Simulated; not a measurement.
The gradient vanishes at this geometry of GeH4 (point group Td).

```xyz
5

Ge     0.0000     0.0000     0.0000
H     -0.4417    -0.7651     1.2494
H     -0.4417    -0.7651    -1.2494
H      1.5237     0.1404     0.0000
H     -0.6403     1.3897     0.0000
```
Charge 0, spin multiplicity 1.

Problem. Minimum or saddle, according to r2SCAN/def2-TZVP, restricted?

Solution. Minimum. Modes (cm⁻¹): 819, 819, 819, 931, 931, 2165 (the lowest ones).
